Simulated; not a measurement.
All-electron atom: the radon ion Rn30+ in [Kr] 4d10 4f10.

Method: Dirac Kohn-Sham, relativistic LDA (MacDonald-Vosko exchange, VWN5 correlation), spin-unpolarised, spherical densities, finite nucleus; open shells fill j = l - 1/2 first; Fermi nuclear charge, rms radius 5.6915 fm; computed with a radial shooting solver on a logarithmic mesh with Libxc functionals.

Energy parts (eV):
| part | energy |
|---|---|
| total | -628923.94 |
| kinetic | 743398.02 |
| electron-nucleus | -1546953.21 |
| Hartree | 183362.12 |
| exchange-correlation | -8730.87 |

Orbitals (lengths in bohr, moments of r in powers of bohr; <r^-3> diverges for s and p1/2; r(max) is where P^2 peaks):
| orbital | occ. | eigenvalue (eV) | <1/r> | r(max) | <r^-3> |
|---|---|---|---|---|---|
| 1s1/2 | 2 | -98588.00 | 108.6 | 0.009179 | - |
| 2s1/2 | 2 | -18740.52 | 27.10 | 0.05391 | - |
| 2p1/2 | 2 | -18089.26 | 27.06 | 0.03907 | - |
| 2p3/2 | 4 | -15377.37 | 21.02 | 0.04721 | 27440 |
| 3s1/2 | 2 | -5307.433 | 9.949 | 0.1515 | - |
| 3p1/2 | 2 | -5008.835 | 9.865 | 0.1407 | - |
| 3p3/2 | 4 | -4391.937 | 8.275 | 0.1570 | 6651 |
| 3d3/2 | 4 | -3902.902 | 8.182 | 0.1212 | 1178 |
| 3d5/2 | 6 | -3772.678 | 7.839 | 0.1256 | 941.8 |
| 4s1/2 | 2 | -1933.675 | 4.355 | 0.3353 | - |
| 4p1/2 | 2 | -1800.721 | 4.260 | 0.3312 | - |
| 4p3/2 | 4 | -1635.073 | 3.718 | 0.3620 | 1814 |
| 4d3/2 | 4 | -1418.367 | 3.562 | 0.3488 | 303.4 |
| 4d5/2 | 6 | -1385.998 | 3.446 | 0.3577 | 238.1 |
| 4f5/2 | 6 | -1104.956 | 3.215 | 0.3026 | 59.23 |
| 4f7/2 | 4 | -1096.345 | 3.173 | 0.3063 | 56.17 |

The highest occupied level is 4f7/2 at -1096.3 eV. Summed over all electrons, <r^2> = 4.964 bohr^2, which gives a Langevin (diamagnetic) susceptibility term of -3.93 x 10^-6 cm^3/mol. For comparison, the ionisation energy in NIST's Atomic Spectra Database is 1110 eV (theoretical). In exact Kohn-Sham theory the highest level is minus the ionisation energy, but local and semilocal functionals leave it too shallow, through self-interaction and a potential that decays too fast; potentials with the right tail come closer. The density falls to 0.001 e/bohr^3 at r = 1.17 bohr.

Beside tabulated values, note that spin-unpolarised runs miss the spin-polarisation part of the exchange energy of open shells.

Cost: the calculation behind this took 0.12 s of wall time on one thread (processor not recorded).
